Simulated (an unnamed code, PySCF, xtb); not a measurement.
Pulling on the C2–H3 bond in CH5NSi (SMILES C[Si]N) (multiplicity 1 held, fragments rigid). Energies count from the point at 1.093 Å.
Geometry at that point (charge 0, multiplicity 1):
```tsv
atom	x (Å)	y (Å)	z (Å)
Si	-0.2770	-0.0299	0.6534
C	0.5814	1.3396	-0.3708
H	0.1332	2.3155	-0.1673
H	0.5786	1.1721	-1.4515
H	1.6258	1.4080	-0.0421
N	-0.2193	-1.2951	-0.5031
H	0.1577	-1.2308	-1.4393
H	-0.5711	-2.2185	-0.3004
```

Restricted levels (R-, RO-) in cc, def2 and unpolarised 6-31G sets keep to the state of the molecule at rest. Unrestricted levels (U-) break spin symmetry where that is lower. Active spaces are followed from a long bond inwards. Curves can end on different states.

Frozen-core correlation. Rows in 3-21G, 6-31G* carry no dispersion term and start afresh at each structure (6-31G* with six Cartesian d functions).

Programs: the unnamed code with Gaussian orbitals; PySCF for 3-21G rows, 6-31G* rows; xtb for the GFN methods. Values without a source in brackets are computed. The GFN methods have no spin term and hold the electronic entropy of 300 K.

| level | energy at R = 3.498 Å (kcal/mol) |
|---|---|
| GFN2-xTB | 123.34 |
| R-HF/3-21G | 200.09 |
| R-PBE/cc-pV(T+d)Z | ___ |
| U-r2SCAN/cc-pV(T+d)Z | 109.86 |
| R-B3LYP/6-31G* | 150.30 |
| R-MP2/cc-pV(T+d)Z | 151.41 |
| R-CCSD/cc-pV(T+d)Z | 127.43 |
| SC-NEVPT2 on CASSCF(2,2)/cc-pV(T+d)Z | 111.40 |
| FIC-MRCISD+Q on CASSCF(2,2)/cc-pV(T+d)Z | 112.43 |

With the bond stretched this far, CCSD on a closed-shell reference ends too high (127.43 kcal/mol, against 111.40 and 112.43 from the two multireference levels), which is a failure of the method and not the bond's true energy.

### Question
Fill in the missing entries.

### Answer

- R-PBE/cc-pV(T+d)Z, energy at R = 3.498 Å (kcal/mol): 137.40

Doubts at one or more of the structures used: a restricted determinant that unrestricted orbitals would lower (R-HF/3-21G, R-PBE/cc-pV(T+d)Z, R-B3LYP/6-31G*, R-MP2/cc-pV(T+d)Z, R-CCSD/cc-pV(T+d)Z); a spin-contaminated determinant (U-r2SCAN/cc-pV(T+d)Z); other coupled-cluster roots lie near (R-CCSD/cc-pV(T+d)Z); T1 above 0.05 (R-CCSD/cc-pV(T+d)Z).
